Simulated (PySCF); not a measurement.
Screening by computed properties: pick the candidate that meets the target.

Each SMILES stands for a single optimised conformer of the isolated species, non-relativistic unless stated. Electronic properties by PySCF.

Dipoles, sizes and rotational constants follow the conformer. The torsions of the flexible species, by atom-mapped SMILES:
- `[CH3:1][CH2:2][N:3]([C:4]#[P:5])[CH2:6][CH3:7]`: C1–C2–N3–C4 -73°, C2–N3–C6–C7 -89°
- `[CH3:1][CH:2]([CH3:3])[PH:4][CH2:5][C:6]#[N:7]`: C1–C2–P4–C5 -79°, C2–P4–C5–C6 -76°
- `[CH3:1][O:2][c:3]1[cH:4][cH:5][cH:6][p:7][c:8]1[F:9]`: C1–O2–C3–C4 0°
- `[CH3:1][C@H:2]([CH:3]([F:4])[F:5])[S:6](=[O:7])(=[O:8])[Cl:9]`: C1–C2–C3–F4 -178°, C1–C2–S6–O7 -45°
- `[CH3:1][S:2][Si@:3]([CH3:4])([OH:5])[SH:6]`: C1–S2–Si3–C4 63°, H–O5–Si3–S2 -76°, H–S6–Si3–S2 -26°
- `[CH3:1]/[C:2]([F:3])=[P:4]\[c:5]1[cH:6][cH:7][o:8][cH:9]1`: C2–P4–C5–C6 59°

Task: Wanted: HOMO–LUMO gap between 7.5 eV and 9 eV (CAM-B3LYP/def2-SVPD) and static isotropic polarisability above 90 au (CAM-B3LYP/def2-SVPD), at GFN2-xTB geometries. Which candidate meets both?
A. `S(=O)(=O)(Cl)[C@H](C)C(F)F`
B. `COc1cccpc1F`
C. `CC(C)PCC#N`
D. `CCN(C#P)CC`
E. `[SiH3][C@@H]1CC[PH2+]1`
F. `CC1=PC(Cl)=CO1`

Result: B. Computed values:
```csv
species,HOMO–LUMO gap,static isotropic polarisability
CCN(C#P)CC,7.28 eV,96.4 au
COc1cccpc1F,7.65 eV,99.2 au
CC1=PC(Cl)=CO1,8.11 eV,86.2 au
CC(C)PCC#N,9.49 eV,87.8 au
S(=O)(=O)(Cl)[C@H](C)C(F)F,10.01 eV,78.1 au
[SiH3][C@@H]1CC[PH2+]1,10.24 eV,75.2 au
```

Task: Wanted: HOMO energy above -8.1 eV (CAM-B3LYP/def2-SVPD) and dipole moment below 2.5 D (CAM-B3LYP/def2-SVPD), at GFN2-xTB geometries. Which candidate meets both?
A. `Cc1occ(Cl)p1`
B. `FC1=CP1`
C. `C[C@H](C(F)F)S(=O)(=O)Cl`
D. `CCN(C#P)CC`
E. `CS[Si@](C)(O)S`

Result: A. Computed values:
```
                 species  HOMO energy  dipole moment
C[C@H](C(F)F)S(=O)(=O)Cl    -10.80 eV         2.81 D
                 FC1=CP1     -8.34 eV         1.30 D
          CS[Si@](C)(O)S     -8.22 eV         1.50 D
            Cc1occ(Cl)p1     -8.07 eV         2.23 D
              CCN(C#P)CC     -6.89 eV         3.38 D
```

Task: Wanted: smallest rotational constant below 0.8 GHz (GFN2-xTB) and lowest triplet excitation (Tamm–Dancoff) below 4 eV (TDA CAM-B3LYP/def2-SVPD), at GFN2-xTB geometries. Which candidate meets both?
A. `CC(C)PCC#N`
B. `C/C(F)=P\C1=COC=C1`
C. `CCN(C#P)CC`
D. `Cc1occ(Cl)p1`
E. `[SiH3][C@@H]1CC[PH2+]1`

Result: B. Computed values:
| species | smallest rotational constant | lowest triplet excitation (Tamm–Dancoff) |
| --- | --- | --- |
| C/C(F)=P\C1=COC=C1 | 0.713 GHz | 2.53 eV |
| Cc1occ(Cl)p1 | 0.948 GHz | 3.18 eV |
| CCN(C#P)CC | 1.135 GHz | 2.78 eV |
| CC(C)PCC#N | 1.248 GHz | 5.23 eV |
| [SiH3][C@@H]1CC[PH2+]1 | 1.779 GHz | 6.40 eV |

Task: Wanted: lowest singlet excitation above 6.6 eV (TDDFT CAM-B3LYP/def2-SVPD) and electronic spatial extent ⟨r²⟩ about the centre of nuclear charge below 1070 bohr² (CAM-B3LYP/def2-SVPD), at GFN2-xTB geometries. Which candidate meets both?
A. `[SiH3][C@@H]1CC[PH2+]1`
B. `CCN(C#P)CC`
C. `CC(C)PCC#N`
D. `CS[Si@](C)(O)S`
E. `C[C@H](C(F)F)S(=O)(=O)Cl`
F. `CC1=PC(Cl)=CO1`
G. `COc1cccpc1F`

Result: A. Computed values:
```
                 species  lowest singlet excitation  electronic spatial extent ⟨r²⟩ about the centre of nuclear charge
              CCN(C#P)CC                    3.14 eV                                                         1108 bohr²
             COc1cccpc1F                    4.54 eV                                                         1365 bohr²
          CC1=PC(Cl)=CO1                    5.26 eV                                                         1141 bohr²
          CS[Si@](C)(O)S                    5.72 eV                                                         1190 bohr²
C[C@H](C(F)F)S(=O)(=O)Cl                    6.00 eV                                                         1481 bohr²
              CC(C)PCC#N                    6.37 eV                                                         1031 bohr²
  [SiH3][C@@H]1CC[PH2+]1                    6.84 eV                                                          739 bohr²
```

Timing: 9 timed runs behind this (TDDFT CAM-B3LYP/def2-SVPD; inputs of 6 to 17 atoms) needed 5.6 s to 2.9 min of wall time each (median 75 s), on one thread of AMD EPYC 7R43 or Arm Neoverse N1 (where recorded). Some hosts were shared, so the times are rough.
